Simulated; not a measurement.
`BB(C)F` + `C=N` → `C=NB(C)F` + BH₃  (cleavage of the B–B bond)

Calculated with an electronic-structure code (gas phase, PBE0-D4/def2-TZVP geometries, no zero-point term in ΔE). CCSD(T)/CBS adds triple-zeta CCSD(T) − MP2 to the extrapolated MP2 energy (def2 sets, frozen cores). This one scheme is used for every species. Functionals use def2-TZVPP. B3LYP here is the variant with VWN-RPA as its local correlation; programs differ in this. Each species was taken in one conformer, which may not be the lowest.

`BB(C)F`:

Z-matrix (Å, degrees):
```
C
B 1 1.566
H 1 1.091 2 114.9
H 1 1.097 2 108.4 3 -120.7
H 1 1.095 2 110.2 3 123.3
F 2 1.340 1 116.6 3 -172.8
B 2 1.680 1 123.7 3 7.8
H 7 1.199 2 121.8 1 -89.4
H 7 1.199 2 122.1 1 87.0
```

`C=N`:

Z-matrix (Å, degrees):
```
C
N 1 1.261
H 1 1.096 2 124.9
H 1 1.092 2 118.8 3 -180.0
H 2 1.021 1 111.0 3 -0.0
```

`C=NB(C)F`:

Z-matrix (Å, degrees):
```
C
B 1 1.566
H 1 1.090 2 113.5
H 1 1.094 2 110.2 3 121.8
H 1 1.095 2 109.6 3 -121.4
N 2 1.385 1 123.0 3 -2.2
F 2 1.345 1 119.3 3 -178.6
C 6 1.240 2 159.8 1 88.0
H 8 1.098 6 122.6 2 4.2
H 8 1.096 6 121.3 2 -176.0
```

BH₃:

Z-matrix (Å, degrees):
```
B
H 1 1.193
H 1 1.193 2 120.0
H 1 1.193 2 120.0 3 180.0
```

```tsv
level	ΔE (kJ/mol)
revPBE-D4	-99.7
PBE0-D4	-101.6
B3LYP-D4	-108.4
ωB97X-V	-99.4
B2PLYP	-106.9
PBE	-98.6
HF/def2-TZVPP	-105.8
CCSD(T)/def2-TZVPP	-101.1
```

Problem. What does CCSD(T)/CBS give? (Best estimate.)

Solution. The program gave: -100.6 kJ/mol. The listed levels differ from it by 0.9, -1.0, -7.8, 1.2, -6.3, 2.0, -5.2, -0.5 kJ/mol.

Largest T1 diagnostic among the species: 0.013.

From BLYP to BHLYP (50 % exact exchange), in def2-TZVPP and without D4, ΔE moves by −3.8 kJ/mol. Leaving LDA and LC-ωPBE aside and taking each functional with its dispersion term where it has one, the values, not all of them listed here, spread over 10.2 kJ/mol, from BHLYP-D4 to ωB97X-V. LDA lies −11.7 kJ/mol from PBE without D4.

CCSD(T)/CBS has its own doubt, a few kJ/mol and more with outer-core shells, so smaller differences from it don't rank the levels.

Wall times of runs on species here (4 to 10 atoms): revPBE-D4/def2-TZVPP single point (4 runs), 0.5 to 2.1 s each; BHLYP-D4/def2-TZVPP single point (4 runs), 0.4 to 3 s each; B3LYP-D4/def2-TZVPP single point (4 runs), 0.55 to 4.3 s each; LC-wPBE/def2-TZVPP single point (2 runs), 1.9 to 2.7 s each; PBE0-D4/def2-TZVP relaxation (4 runs), 2 to 67 s each; PBE0-D4/def2-TZVP vibrational analysis (4 runs), 3.5 s to 2.3 min each. They ran on 2 threads of AMD EPYC 7B13 (where recorded). Some hosts were shared, and the program was a development build.
